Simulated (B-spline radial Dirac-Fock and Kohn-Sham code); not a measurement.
**Radiative decay of the L2 hole in Es**

System: the free einsteinium atom, [Rn] 5f9 6d2 7s2 (an excited configuration).

Input file task.json (cfg lists n, l and occupation; rrms is the nuclear radius in fm):

```json
{"items": [{
  "Z": 99,
  "q": 0,
  "cfg": [[1, 0, 2], [2, 0, 2], [2, 1, 6], [3, 0, 2], [3, 1, 6], [3, 2, 10], [4, 0, 2], [4, 1, 6], [4, 2, 10], [4, 3, 14], [5, 0, 2], [5, 1, 6], [5, 2, 10], [5, 3, 9], [6, 0, 2], [6, 1, 6], [6, 2, 2], [7, 0, 2]],
  "A": 252,
  "rrms": 5.8505,
  "do": ["binding", "quiet", "decay"],
  "holes": ["K", "L1", "L2", "L3", "M1", "M2", "M3", "M4", "M5", "N1", "N2", "N3", "N4", "N5", "N6", "N7"]
}]}
```

Launch: `python xray_run.py task.json out`

The computed values come from a radial atomic solver: independent-particle rates on relativistic LDA orbitals of the hole state (multipoles up to L = 3, Coulomb Auger matrix elements, transition energies from Dirac-Fock).

| line | multipole | energy (eV) | width (meV) | share (%) |
| --- | --- | --- | --- | --- |
| Lη (L2-M1) | E1 | 18874.7 | 130 | 2.13 |
| L2-M3 | E2 | 20594.0 | 7.61 | 0.124 |
| Lβ1 (L2-M4) | E1 | 21244.4 | 4580 | 74.8 |
| Lγ5 (L2-N1) | E1 | 23974.7 | 36.6 | 0.598 |
| L2-N3 | E2 | 24523.4 | 2.43 | 0.0397 |
| Lγ1 (L2-N4) | E1 | 24830.3 | 1100 | 17.9 |
| L2-N6 | E2 | 25299.3 | 8.28 | 0.135 |
| L2-O1 | E1 | 25424.8 | 10.2 | 0.166 |
| Lγ6 (L2-O4) | E1 | 25718.1 | 241 | 3.94 |
| L2-P1 | E1 | 25806.8 | 2.16 | 0.0353 |
| L2-P4 | E1 | 25875.7 | 4.06 | 0.0663 |

The listed lines hold 99.9 % of the radiative rate. The radiative width is 6.12 eV in the length form and 6.28 eV in the velocity form; the two differ because the transition energies are not eigenvalue differences of the potential that gave the orbitals.
